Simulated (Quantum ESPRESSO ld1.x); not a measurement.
Po LXXIX, 6 electrons, occupied as [He] 2s2 2p2. All-electron calculation, Dirac Kohn-Sham, BLYP, spin-unpolarised, spherical densities, point nucleus; open shells are shared between the two j in proportion to 2j + 1. Program: ld1.x of Quantum ESPRESSO 7.5.

Normalised radial functions P(r) = r R(r) (large component), r in bohr:

```
   r/bohr * 1s1/2, o 2p3/2 (the largest magnitude, 6.7, reaches the edge; | marks zero, & curves that meet)
 0.001267 o                     *
 0.001677 o                          *
 0.002219 |o                              *
 0.002936 |o                                    *
 0.003884 | o                                        *
 0.005139 |  o                                             *
   0.0068 |   o                                                *
 0.008997 |      o                                               *
   0.0119 |         o                                           *
  0.01575 |              o                                 *
  0.02101 |                   o                  *
   0.0278 |                         o *
  0.03678 |                *             o
  0.04866 |       *                        o
  0.06439 |  *                         o
  0.08519 |*                    o
   0.1127 *           o
   0.1491 *    o
   0.1973 *o
```

1s1/2: eigenvalue -102675 eV, 0 radial nodes, <r> = 0.0155 bohr, 90 % of the charge inside 0.0284 bohr. 2p3/2: eigenvalue -22115 eV, 0 radial nodes, <r> = 0.0595 bohr, 90 % of the charge inside 0.0960 bohr.

Timing: the calculation behind this took 0.85 s on one thread (processor not recorded).
